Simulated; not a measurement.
Consider the redistribution: `CS[SiH](O)F` + `[F][In]([SH])[O][SiH3]` → `CS[SiH](O)S` + `[F][In]([F])[O][SiH3]`.

Isolated molecules relaxed with PBE0-D4/def2-TZVP; ΔE leaves out vibrations. CCSD(T)/CBS adds triple-zeta CCSD(T) − MP2 to the extrapolated MP2 energy (def2 sets, frozen cores). DFT in def2-TZVPP. Elements past krypton have def2 core potentials. For In outer-core shells are correlated without core-valence functions, which leaves a few kJ/mol of doubt a bond. Each species was taken in one conformer, which may not be the lowest.

Problem. Is it downhill or uphill in electronic energy at CCSD(T)/CBS, and by how much? (An estimate is asked.)

Solution. The program gave: Uphill: ΔE = +33.3 kcal/mol.

Problem. What do these levels give: r2SCAN-D4, ωB97M-V, PBE, CCSD(T)/def2-TZVPP, SCS-MP2/def2-QZVPP, MP2/CBS(def2)? (Estimate.)

Solution. Computed: r2SCAN-D4 33.0, ωB97M-V 33.4, PBE 30.8, CCSD(T)/def2-TZVPP 34.1, SCS-MP2/def2-QZVPP 33.4, MP2/CBS(def2) 33.3 kcal/mol.

Largest T1 diagnostic among the species: 0.017.

The D4 term adds −1.0 kcal/mol with B3LYP and −0.5 kcal/mol with PBE0; it sums over pairs of atoms, weighted by their polarisabilities, and B3LYP, whose exchange is more repulsive, gets the larger term. From PBE to PBE0 (25 % exact exchange), in def2-TZVPP and without D4, ΔE moves by +2.0 kcal/mol.

B3LYP here is the variant with VWN-RPA as its local correlation; programs differ in this.

Wall-clock times of runs on species here (8 to 11 atoms): PBE0-D4/def2-TZVPP single point (4 runs), 2.6 to 6.5 s each; wB97M-V/def2-TZVPP single point (4 runs), 9.5 to 22 s each; PBE0-D4/def2-TZVP relaxation (4 runs), 39 to 94 s each; CCSD(T)/def2-TZVPP single point (4 runs), 2.3 to 7.3 min each. They ran on 4 threads of various Arm Neoverse processors. The hosts were shared, and the program was a development build.
